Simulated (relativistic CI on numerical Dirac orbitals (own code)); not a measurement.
## What each ingredient does to the levels of Ra XXI

Base calculation: Dirac-Coulomb-Breit CI, orbitals from a KLI potential per configuration, a model potential for QED, unscaled Slater integrals.

Configuration list (outside the closed core [Kr] 4d10): 4f14.5s2.5p6, 4f14.5s2.5p5.5d, 4f14.5s.5p6.5d, 4f14.5s2.5p5.5f, 4f14.5s.5p6.5f, 4f14.5s2.5p5.5g, 4f14.5s2.5p5.6s, 4f14.5s.5p6.5g, 4f14.5s2.5p5.6p, 4f13.5s2.5p6.5d, 4f14.5s2.5p5.6d, 4f14.5s.5p6.6s, 4f14.5s.5p6.6p, 4f14.5s2.5p5.7s, 4f14.5s2.5p5.6f, 4f13.5s2.5p6.6s, 4f14.5p6.5d2, 4f14.5p5.5d3, 4f14.5p5.5d2.5f, 4f14.5p5.5d2.5g, 4f14.5p5.5d2.6s, 4f14.5p6.5f2, 4f14.5p5.5d.5f2, 4f14.5p5.5f3, 4f14.5p5.5f2.5g, 4f14.5p5.5f2.6s, 4f14.5p6.5g2, 4f14.5p5.5d.5g2, 4f14.5p5.5f.5g2, 4f14.5p5.5g3, 4f14.5p5.5g2.6s. Double excitations out of closed p, d and f shells are left out; levels of such configurations are missing from the list, as are those of other unlisted configurations, and high levels can miss mixing partners. These lack a partner that the ground configuration has and come out too high: 4f14.5s2.5p5.6p, 4f13.5s2.5p6.5d, 4f14.5s2.5p5.6d, 4f14.5s2.5p5.7s, 4f14.5s2.5p5.6f.

Variants: (1) Breit term removed. Shifts of the energy above 4f14.5s2.5p6 1S_0, in cm⁻¹, for the lowest level and the first level of each name with at least 55 % of one term (blank where a level changes its place among those of its configuration and J or its character, or is not in the variant):

```
                Level     Base   Δ(1)
    4f14.5s2.5p6 1S_0        0      0
4f14.5s2.5p5.5d 3P°_0   674138  +1285
4f14.5s2.5p5.5d 3P°_1   692904  +1472
4f14.5s2.5p5.5d 3F°_3   707897  +1453
4f14.5s2.5p5.5d 3F°_4   754883  +2646
4f14.5s2.5p5.5d 3D°_3   791046  +2593
4f14.5s2.5p5.5d 3F°_2  1075314  +5496
4f14.5s2.5p5.5d 1P°_1  1170692  +5453
  4f14.5s.5p6.5d 3D_1  1546850  +2726
4f14.5s2.5p5.6s 3P°_2  1561891  +1767
  4f14.5s.5p6.5d 3D_2  1568919  +2998
4f14.5s2.5p5.6s 1P°_1  1571168  +1817
 4f14.5s2.5p5.5f 3G_4  1651224  +3775
 4f14.5s2.5p5.5f 3G_5  1653507  +4254
 4f14.5s2.5p5.5f 3F_4  1681011  +4207
 4f14.5s2.5p5.5f 3D_1  1684293  +3200
 4f14.5s2.5p5.6p 1P_1  1911736  +1996
 4f14.5s2.5p5.6p 3D_3  1912910  +2014
 4f14.5s2.5p5.6p 3P_2  1926260  +1994
4f14.5s2.5p5.6s 3P°_0  1941173  +5853
4f14.5s2.5p5.6s 3P°_1  1946375  +5901
 4f14.5s2.5p5.6p 1S_0  1950664  +1985
```

At this charge energies of transitions that change n are usually good to better than 1 %, and those within a shell (Δn = 0) to a few per cent.

Ionisation energy from the two ground configurations alone: base 550.459 eV; Breit term removed 550.948 eV. The NIST ASD value (theoretical) is 570 eV. The gap of more than 2 % comes from missing correlation, or from a tabulated value that is itself an estimate.

LS names give the leading component of a level, which can be under half, so a name can repeat, a term be missing and a line seem to break the LS rules.

Time and hardware: of two timed runs behind this, the shorter needed 5.7 s of wall time and the longer 7.2 s, on one thread of Arm Neoverse V2. The hosts were shared with other jobs, which can slow a run.
